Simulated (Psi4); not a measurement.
Al$_{2}$Br$_{2}$Cl$_{4}$, singlet, geometry from GFN2-xTB (such geometries of metal compounds can be far from the true shape).

The Psi4 input:
```
memory 2 GB

molecule {
0 1
  Al    1.71715213    0.00333849   -0.11548338
  Al   -1.68837501   -0.00361759    0.12500865
  Br   -0.02291585    1.78139618   -0.45752693
  Cl    2.08897660    0.00004350    1.87081272
  Cl    2.81622403    0.01114722   -1.80459514
  Br   -0.01360795   -1.78373263   -0.45021681
  Cl   -1.77749826    0.00983099    2.14378603
  Cl   -3.01360150   -0.01850979   -1.39326023
}

set basis aug-cc-pvdz

energy('b3lyp')
print_variables()
```

### Question
What does this run give for the nuclear repulsion energy, dipole moment?

### Answer

```
Property                        Result
------------------------  ------------
nuclear repulsion energy  1823.0054 Eh
dipole moment                   0.24 D
```
